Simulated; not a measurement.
All-electron atom: Pa II in [Rn] 5f2 7s2.

All-electron calculation, scalar-relativistic Kohn-Sham, LDA (Slater exchange, VWN5 correlation), spin-polarised, spherical densities, point nucleus; open shells are filled with parallel spins first (spin-orbit coupling, left out, can overturn this in heavy ions); hard spherical wall at 20 bohr. Program: a radial shooting solver on a logarithmic mesh with Libxc functionals.

Energy parts (hartree):
part                       energy
total                 -27192.1105
kinetic                31867.0793
electron-nucleus      -68731.8427
Hartree                10121.6304
exchange-correlation    -448.9776

Orbitals (lengths in bohr, moments of r in powers of bohr; r(max) is where P^2 peaks):
| orbital | occ. | eigenvalue (hartree) | <1/r> | <r^2> | r(max) |
|---|---|---|---|---|---|
| 1s down | 1 | -4151.852 | 120.6 | 0.0002697 | 0.008280 |
| 1s up | 1 | -4151.852 | 120.6 | 0.0002697 | 0.008280 |
| 2s up | 1 | -773.2970 | 28.39 | 0.004037 | 0.04911 |
| 2s down | 1 | -773.2967 | 28.39 | 0.004037 | 0.04911 |
| 2p up | 3 | -644.7273 | 23.81 | 0.003593 | 0.04185 |
| 2p down | 3 | -644.7271 | 23.81 | 0.003593 | 0.04185 |
| 3s up | 1 | -194.6701 | 10.47 | 0.02587 | 0.1389 |
| 3s down | 1 | -194.6646 | 10.47 | 0.02587 | 0.1389 |
| 3p up | 3 | -158.9019 | 9.177 | 0.02765 | 0.1415 |
| 3p down | 3 | -158.8963 | 9.178 | 0.02765 | 0.1415 |
| 3d up | 5 | -127.3997 | 8.529 | 0.02300 | 0.1155 |
| 3d down | 5 | -127.3952 | 8.529 | 0.02300 | 0.1155 |
| 4s up | 1 | -49.39601 | 4.564 | 0.1199 | 0.3096 |
| 4s down | 1 | -49.39182 | 4.564 | 0.1199 | 0.3096 |
| 4p up | 3 | -37.71087 | 4.021 | 0.1398 | 0.3306 |
| 4p down | 3 | -37.70703 | 4.021 | 0.1398 | 0.3306 |
| 4d up | 5 | -25.79964 | 3.632 | 0.1528 | 0.3338 |
| 4d down | 5 | -25.79548 | 3.632 | 0.1528 | 0.3338 |
| 4f up | 7 | -13.10007 | 3.287 | 0.1540 | 0.2904 |
| 4f down | 7 | -13.09416 | 3.287 | 0.1539 | 0.2904 |
| 5s up | 1 | -11.10670 | 2.049 | 0.5194 | 0.6456 |
| 5s down | 1 | -11.08680 | 2.051 | 0.5186 | 0.6454 |
| 5p up | 3 | -7.51346 | 1.767 | 0.6626 | 0.7179 |
| 5p down | 3 | -7.48737 | 1.769 | 0.6612 | 0.7174 |
| 5d up | 5 | -3.70540 | 1.456 | 0.9361 | 0.8160 |
| 5d down | 5 | -3.67219 | 1.459 | 0.9337 | 0.8150 |
| 6s up | 1 | -1.97335 | 0.8758 | 2.521 | 1.380 |
| 6s down | 1 | -1.93538 | 0.8734 | 2.534 | 1.381 |
| 6p up | 3 | -1.10659 | 0.7001 | 3.825 | 1.646 |
| 6p down | 3 | -1.07569 | 0.6954 | 3.875 | 1.651 |
| 5f up | 2 | -0.37197 | 0.8723 | 2.951 | 1.113 |
| 7s up | 1 | -0.36954 | 0.3384 | 15.36 | 3.327 |
| 7s down | 1 | -0.36188 | 0.3340 | 15.72 | 3.363 |
| 5f down | 0 | -0.33697 | 0.8632 | 3.088 | 1.112 |
| 6d up | 0 | -0.33117 | 0.4383 | 9.717 | 2.366 |
| 6d down | 0 | -0.31631 | 0.4285 | 10.16 | 2.400 |
| 7p up | 0 | -0.21542 | 0.2568 | 26.23 | 4.346 |
| 7p down | 0 | -0.21175 | 0.2537 | 26.84 | 4.399 |
| 6f up | 0 | -0.04327 | 0.1359 | 89.18 | 7.622 |
| 6f down | 0 | -0.04282 | 0.1353 | 90.60 | 7.719 |

The highest occupied level is 7s down at -9.847 eV. Spin moment in Bohr magnetons: 2. The pressure on the wall is 8.41e-10 GPa.

Cost: the run behind this needed 0.5 s (wall time) on one thread (processor not recorded).
